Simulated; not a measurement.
Results of a calculation; reference values are marked as such.
Dispersion coefficients C6 (hartree bohr^6) between ground-configuration atoms and ions, from the Casimir-Polder integral (3/pi) of alpha_A(iw) alpha_B(iw). Level of theory: scalar-relativistic Kohn-Sham, exchange-only LDA, spin-polarised, spherical densities, finite nucleus; open shells are filled with parallel spins first (spin-orbit coupling, left out, can overturn this in heavy ions); Fermi nuclear charge, rms radius of each element as measured or else 0.836 A^(1/3) + 0.57 fm (a radial shooting solver on a logarithmic mesh with Libxc functionals). Response by self-consistent Sternheimer equations with the Hartree and adiabatic exchange-only LDA kernel, the relativistic mass of each level held fixed and spin-orbit coupling left out. For heavy and open-shell atoms this level of theory can miss by tens of per cent.

C6     Ir3+     He    Sg+      O    Pm+    Au+    Sn+
Ir3+  40.67
He    8.949  2.027
Sg+   117.4  27.21  399.9
O     27.91  6.393  89.02  20.46
Pm+   133.5  31.69  516.4  108.1  784.9
Au+   66.76  15.07  207.1  47.94  248.5  113.1
Sn+   84.66  19.72  292.9  64.81  382.3  150.4  214.8

Static polarisabilities (bohr^3): Ir3+ ([Xe] 4f14 5d6) 7.075, He ([He]) 1.765, Sg+ ([Rn] 5f14 6d3 7s2) 36.70, O ([He] 2s2 2p4) 6.695, Pm+ ([Xe] 4f5 6s1) 85.50, Au+ ([Xe] 4f14 5d10) 15.04, Sn+ ([Kr] 4d10 5s2 5p1) 27.70. The combination rule 2 Ca Cb / ((alpha_b/alpha_a) Ca + (alpha_a/alpha_b) Cb) gives 292.9 for Sg+-Sn+, against 292.9 from the integral.

Time and hardware: 7 timed runs behind this took 0.07 to 4 s of wall time each (median 1.4 s), on one thread (processor not recorded).
